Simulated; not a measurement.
`BC(=O)OC` and `COC(=O)C1CC1` differ in one atom or group.

PBE0-D4/def2-TZVP geometries, multiplicity 1. Each molecule was computed in one conformer, which needn't be the lowest.

```json
{"property": "LUMO energy (ωB97M-V/def2-TZVPP) / eV", "`BC(=O)OC`": "0.13"}
{"property": "HOMO–LUMO gap (B3LYP/def2-TZVPP) / eV", "`BC(=O)OC`": "5.79"}
{"property": "size of the dipole moment (ωB97M-V/def2-TZVPP) / D", "`BC(=O)OC`": "1.93"}
{"property": "HOMO energy (B3LYP/def2-TZVPP) / eV", "`BC(=O)OC`": "-7.85"}
{"property": "LUMO energy (B3LYP/def2-TZVPP) / eV", "`BC(=O)OC`": "-2.06"}
{"property": "HOMO energy (PBE0/def2-TZVPP) / eV", "`BC(=O)OC`": "-8.07"}
```

(1) What does the change do to each property? (Estimate.)

Answers

(1) The calculation gave: 
```
                                          property  `COC(=O)C1CC1`  shift
             LUMO energy (ωB97M-V/def2-TZVPP) / eV            2.62   2.49
             HOMO–LUMO gap (B3LYP/def2-TZVPP) / eV            7.61   1.82
size of the dipole moment (ωB97M-V/def2-TZVPP) / D            2.23   0.30
               HOMO energy (B3LYP/def2-TZVPP) / eV           -7.51   0.34
               LUMO energy (B3LYP/def2-TZVPP) / eV            0.10   2.16
                HOMO energy (PBE0/def2-TZVPP) / eV           -7.76   0.31
```

With PBE0 the HOMO rises by 0.31 eV and the LUMO rises by 2.20 eV, so the gap widens by about 1.89 eV. PBE moves the HOMO by 0.52 eV and ωB97M-V by 0.26 eV. The zero-point energy changes by 139.1 kJ/mol with +15 modes. Dipoles are sizes alone; their direction can turn.

B3LYP here is the variant with VWN-RPA as its local correlation; programs differ in this.

Positive LUMOs are unbound, so they and the gaps depend on the basis.

Wall times of runs on species here (10 to 15 atoms): PBE0-D4/def2-TZVPP single point (2 runs), 2.4 to 2.5 s each on 2 threads, plus one NVIDIA H100 GPU for one of the runs; PBE0-D4/def2-TZVP vibrational analysis (2 runs), 2.3 to 4.7 min each on 2 threads, plus one NVIDIA H100 GPU for one of the runs. They ran on AMD EPYC 7R13 or Intel Xeon Platinum 8488C. The hosts and some GPUs were shared, so the times are rough. The program was a development build.
